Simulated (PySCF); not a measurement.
Intended: H5AlAs2 (SMILES [AsH2][AlH][AsH2]), singlet, geometry from GFN2-xTB (such geometries of metal compounds can be far from the true shape), CASSCF(6,7)/STO-3G run with PySCF.

PySCF was given this input:
```python
from pyscf import gto, scf, mcscf
import numpy

mol = gto.Mole()
mol.atom = '''
    Al    0.73123408    0.00221292   -0.47445999
    As    0.31023661   -2.04918325    0.73709430
    H    -1.05650254   -1.83255527    0.08686553
    H    -0.11681347   -1.03763712    1.80002354
    As   -0.63974296    1.99048112   -0.56926166
    H     0.69443373    2.62821937   -0.89869651
    H    -0.24525041    2.03209797    0.90664681
    H     2.09179953    0.11827756   -1.26533691
'''
mol.basis = 'sto-3g'
mol.verbose = 3
mol.build()

mf = scf.RHF(mol)
mf.kernel()
mc = mcscf.CASSCF(mf, 7, 6)
mc.fix_spin_(ss=0.0)
mc.max_cycle_macro = 1
mc.kernel()
occ = numpy.linalg.eigvalsh(mc.fcisolver.make_rdm1(mc.ci, mc.ncas, mc.nelecas))[::-1]
ss = mc.fcisolver.spin_square(mc.ci, mc.ncas, mc.nelecas)[0]
print('natural occupations', occ.round(4), ' <S^2>', round(ss, 4))
```

What the program printed (banner, timings and long lists left out):

```
converged SCF energy = -4660.50670717824
CASSCF energy = -4660.52390371486
CASCI E = -4660.52390371486  E(CI) = -5.22817125195070  S^2 = 0.0000000
natural occupations [1.9940e+00 1.9855e+00 1.9813e+00 2.2100e-02 1.4400e-02 1.9000e-03
 9.0000e-04]  <S^2> 0.0
```

**Question.** Diagnose this run.

**Answer.** max_cycle_macro is too small. The CASSCF stops unconverged after one macro iteration, at -4660.52390 Eh. None of the printed lines says so: `converged SCF energy` refers only to the RHF step, so check `mc.converged`. Mend: leave the default.
```diff
 mc.fix_spin_(ss=0.0)
-mc.max_cycle_macro = 1
 mc.kernel()
```
The mended run converges to -4660.55190 Eh.
